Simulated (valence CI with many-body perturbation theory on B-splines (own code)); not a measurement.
Hyperfine factors and g values of Es XXVIII

Calculated by valence CI with perturbative core correlation (CI+MBPT): four valence electrons over a frozen Dirac-Fock core [Xe] 4f14, radial functions for each j: 9 s, 9 p, 10 d, 8 f, 5 g, 3 h, 1 i, with the one-electron correlation potential Σ1 (screened to all orders), the two-electron term Σ2, the three-electron term Σ3, Breit, model QED; selected single and double excitations, second order for the rest (own B-spline code, finite nucleus).

No measured spectrum was set against this ion. As an estimate, large intervals hold to a few tenths of a per cent, small ones and those within an open d or f shell to about a per cent. Only levels of the ground parity were solved; by the run's estimate the other parity begins above the list, which can be wrong where configurations are misplaced.

A/g_I is the dipole constant over the nuclear g factor μ/I (μ in nuclear magnetons, uniformly magnetised nucleus), B/Q the quadrupole constant per barn. Both hold the static response of the core; the bare values leave it out. Large factors of s and p1/2 electrons are usually good to 5 to 10 %; those of open d and f shells near neutrality can be off by tens of per cent, and small factors of p3/2, d and f electrons come from cancelling terms and can be off by a factor of two or in sign, in half-filled shells by more. B is blank for J = 1/2, where it vanishes, and for nearly pure S terms. Energies count from the lowest level. Levels with J = 0 are left out.

Levels are named by their leading jj configuration (3d3/2^4 stands for four electrons in 3d with j = 3/2), which in mixed levels can hold well under half, so a name can repeat and another be missing. Letters in brackets count levels of one name in rising energy.

```
                    Level  E (cm⁻¹)      g  A/g_I (MHz)  A/g_I bare  B/Q (MHz/b)  B/Q bare
      (5d3/2^3 5d5/2) J=1    122570  1.498        -4760       -1860         3530      3120
      (5d3/2^3 5d5/2) J=4    149360  1.067        10300       11200         -419      -922
      (5d3/2^3 5d5/2) J=2    152880  1.209         5710        7310        12600     11500
      (5d3/2^3 5d5/2) J=3    159630  1.122         8800        9980         9730      8670
(5d3/2^2 5d5/2^2) J=2 [a]    264820  1.291          796        2380         7290      6700
(5d3/2^2 5d5/2^2) J=4 [a]    271410  1.149         7560        8810        -6030     -5820
(5d3/2^2 5d5/2^2) J=3 [a]    273450  1.184         5660        6950         1850      1640
    (5d3/2^2 5d5/2^2) J=5    283630  1.086         9210       10000        10100      8980
    (5d3/2^2 5d5/2^2) J=1    291020  1.074        11000       12000         1870      1610
    (5d3/2^2 5d5/2^2) J=6    291520  1.075         9900       10700        12700     11300
(5d3/2^2 5d5/2^2) J=3 [b]    298340  1.069        10700       11600         2520      2280
(5d3/2^2 5d5/2^2) J=4 [b]    301010  1.036        11000       11600        -2560     -2150
(5d3/2^2 5d5/2^2) J=2 [b]    302860  1.079         9680       10500         5800      5250
(5d3/2^2 5d5/2^2) J=2 [c]    328360  0.981        13700       14100        -2360     -2270
(5d3/2^2 5d5/2^2) J=4 [c]    337410  1.188         6250        7700        19900     18100
(5d3/2^2 5d5/2^2) J=2 [d]    361450  1.116         9160       10300        -7050     -6260
  (5d3/2 5d5/2^3) J=4 [a]    413860  1.172         5910        7100       -12400    -11400
  (5d3/2 5d5/2^3) J=3 [a]    415600  1.209         3930        5170         2210      2240
  (5d3/2 5d5/2^3) J=1 [a]    425570  1.010         9700        9710         4350      3770
      (5d3/2 5d5/2^3) J=5    429710  1.142         7500        8640        -7920     -7310
      (5d3/2 5d5/2^3) J=6    432340  1.087         9100        9910        16100     14900
  (5d3/2 5d5/2^3) J=2 [a]    444380  1.065        10500       11400         9170      8060
  (5d3/2 5d5/2^3) J=3 [b]    448950  1.091         9100        9960         3400      3440
  (5d3/2 5d5/2^3) J=1 [b]    475920  1.411         -955        1710        -7990     -7120
  (5d3/2 5d5/2^3) J=3 [c]    477050  1.062        10200       10900        15800     14100
  (5d3/2 5d5/2^3) J=4 [b]    480220  1.053        10400       11000        15700     14500
  (5d3/2 5d5/2^3) J=2 [b]    485970  1.123         8310        9390       -21100    -19100
            (5d5/2^4) J=4    576260  1.169         5900        7050       -13400    -12000
            (5d5/2^4) J=2    594760  1.118         6660        7360         9570      8560
```

The calculation behind this took 2.3 min (wall time) on one thread of Intel Xeon Platinum 8559C (Emerald Rapids). The host was shared with other jobs.
